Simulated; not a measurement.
# One elementary step

Start structure (C$_{2}$H$_{10}$AlClHfO$_{4}$, singlet), relaxed at PBE0-D4/def2-TZVP:

```csv
atom,x (Å),y (Å),z (Å)
Al1,0.6939,-1.0601,0.3881
C2,2.5849,-0.7905,0.7903
C3,-0.1082,-2.8250,0.1527
Cl4,-0.5907,0.1994,1.7920
H5,0.3833,0.0215,-1.8688
O6,0.1324,0.0962,-0.9457
Hf7,-1.1482,1.7179,-0.3951
O8,-0.3065,3.2366,0.4401
O9,-1.1926,2.2011,-2.2744
O10,-3.0093,1.5087,0.0415
H11,2.8681,-1.2847,1.7253
H12,2.8359,0.2694,0.8935
H13,3.2294,-1.2057,0.0076
H14,0.3533,-3.3718,-0.6772
H15,0.0218,-3.4437,1.0464
H16,-1.1818,-2.7678,-0.0494
H17,-0.1278,3.6897,1.2592
H18,-1.7388,2.5252,-2.9848
H19,-3.6991,1.2836,0.6585
```

The step: C₂H₁₀AlClHfO₄ ([CH3][Al]1([CH3])[OH][Hf]([OH])([OH])([OH])[Cl]1) → CH₆AlClHfO₄ ([CH3][Al]([Cl])[O][Hf]([OH])([OH])[OH]) + CH₄; bonds formed: C2–H5; dative contacts that become bonds: Al1–O6; bonds broken: Al1–C2, Cl4–Hf7, H5–O6. Basis: def2-TZVPP and def2-QZVPP; cores frozen in the correlated methods. Core potentials replace the inner electrons of the atoms past krypton. Extrapolation: Hartree–Fock as exp(−7.88 √X), correlation as X^−2.97. Energies below are by CCSD(T) at an estimated basis limit (MP2 extrapolated from triple and quadruple zeta, plus CCSD(T) − MP2 in triple zeta).

Question: What are the electronic barrier and the energy of the step, from the start structure to the end structure? (Judge from chemistry; the value comes from the calculation.)

Answer: The calculation gives: Barrier 31.83 kcal/mol; step energy -5.01 kcal/mol (downhill); reverse barrier, their difference, 36.84 kcal/mol. Barrier and step energy count from the start structure, the reverse barrier from the end structure.

The saddle point: One imaginary mode of 1319i cm⁻¹.
| pair | start (Å) | saddle (Å) | end (Å) |
| --- | --- | --- | --- |
| Al1–O6 | 1.85 | 1.82 | 1.68 |
| C2–H5 | 3.55 | 1.47 | 1.09 |
| Al1–C2 | 1.95 | 2.11 | 3.03 |
| Cl4–Hf7 | 2.72 | 3.64 | 4.82 |
| H5–O6 | 0.96 | 1.21 | 3.08 |

Zero-point energy (harmonic, PBE0-D4): ZPE is 78.26 kcal/mol at the start and 75.98 kcal/mol at the saddle, so the barrier goes from 31.83 to 29.56 kcal/mol.

The T1 diagnostic stays at or below 0.015.

The step is the kind of ligand exchange by which a precursor binds to a hydroxyl group, or is hydrolysed, in atomic layer deposition of oxides. Here a small cluster stands in for the surface site.

Labels in which every atom is bracketed show which atoms are joined, not bond orders.

For scale, one of the runs: CCSD(T)/def2-TZVPP, 466 basis functions, launched by `dft run in.yaml --threads 4 --pin off --events-out ev --progress --plain --max-ram 63488MiB --backend cuda --devices 0, --max-vram 37GiB`. The run took 51 s on 4 CPU threads of an AMD EPYC 7R13 and a share of one NVIDIA H100 (shared host), with 1.2 GiB of host memory at its peak.
